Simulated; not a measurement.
`[NH2][Ga]([F])[SiH2]F` + CH₃OH → `C[O][Ga]([NH2])[F]` + `F[SiH3]`  (cleavage of the Ga–Si bond)

Computed with an electronic-structure code on PBE0-D4/def2-TZVP structures; ΔE is electronic, products minus reactants. CCSD(T)/CBS adds triple-zeta CCSD(T) − MP2 to the extrapolated MP2 energy (def2 sets, frozen cores). This one scheme is used for every species. DFT in def2-TZVPP. B3LYP here is the variant with VWN-RPA as its local correlation; programs differ in this. For Ga outer-core shells are correlated without core-valence functions, which leaves a few kJ/mol of doubt a bond. Scalar relativity is left out up to krypton. One conformer a species, not always the lowest.

(1) Is it downhill or uphill in electronic energy at CCSD(T)/CBS, and by how much? (An estimate is asked.)

(2) What do these levels give: PBE-D4, ωB97X-V, B2PLYP, PBE, r2SCAN, PBE0, B3LYP, SCS-MP2/def2-TZVPP, CCSD/def2-TZVPP, HF/def2-QZVPP, MP2/def2-QZVPP, CCSD/CBS(def2)? (Best estimate.)

Largest T1 diagnostic among the species: 0.014.

Results:

(1) Computed: Downhill: ΔE = -33.2 kJ/mol.

(2) The calculation gave: PBE-D4 -12.8, ωB97X-V -33.0, B2PLYP -37.2, PBE -12.7, r2SCAN -28.4, PBE0 -18.4, B3LYP -27.5, SCS-MP2/def2-TZVPP -49.9, CCSD/def2-TZVPP -41.2, HF/def2-QZVPP -51.2, MP2/def2-QZVPP -43.8, CCSD/CBS(def2) -33.6 kJ/mol.

From PBE to PBE0 (25 % exact exchange), in def2-TZVPP and without D4, ΔE moves by −5.7 kJ/mol.

Wall-clock times of runs on species here (5 to 10 atoms): PBE-D4/def2-TZVPP single point (4 runs), 0.65 to 3.5 s each on 2 to 4 threads; CCSD(T)/def2-QZVPP single point (2 runs), 13 to 87 s each on 2 threads. They ran on AMD EPYC 7R13 or Arm Neoverse V1 (where recorded). Some hosts were shared with other jobs. The program was a development build.
